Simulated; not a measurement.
Values are calculated unless marked as measured or tabulated.
Correlation energies from several functionals, in hartree. Species: Ac2+ [Rn] 7s1; Sr+ [Kr] 5s1; Th4+ [Rn]; No [Rn] 5f14 7s2; Cs [Xe] 6s1. Level of theory: non-relativistic Kohn-Sham, PBE, spin-polarised, spherical densities, point nucleus (a radial shooting solver on a logarithmic mesh with Libxc functionals). Every spin shell is full or empty, so the densities are truly spherical. Functionals are evaluated on that one density, not self-consistently.

| functional | Ac2+ | Sr+ | Th4+ | No | Cs |
|---|---|---|---|---|---|
| PW92 | -9.2125 | -3.4029 | -9.2452 | -10.973 | -5.2580 |
| VWN5 | -9.2489 | -3.4182 | -9.2817 | -11.016 | -5.2803 |
| Chachiyo | -9.1163 | -3.3552 | -9.1502 | -10.863 | -5.1906 |
| PBEsol | -6.0819 | -2.0856 | -6.0976 | -7.3622 | -3.3409 |
| LYP | -4.7573 | -1.8086 | -4.7584 | -5.6506 | -2.7802 |
| AM05 | -8.6955 | -3.1478 | -8.7299 | -10.394 | -4.9044 |
| TPSS | -5.4339 | -1.8270 | -5.4523 | -6.6121 | -2.9562 |
| SCAN | -5.4759 | -1.8265 | -5.4774 | -6.6891 | -2.9526 |
| r2SCAN | -5.4966 | -1.8421 | -5.4988 | -6.6953 | -2.9715 |
| B95 | -6.7952 | -2.2082 | -6.8370 | -8.2706 | -3.6134 |

Cost: 5 timed runs behind this needed 0.3 to 0.52 s of wall time each (median 0.43 s), on one thread of Arm Neoverse N1. The hosts were shared, so the times are rough.
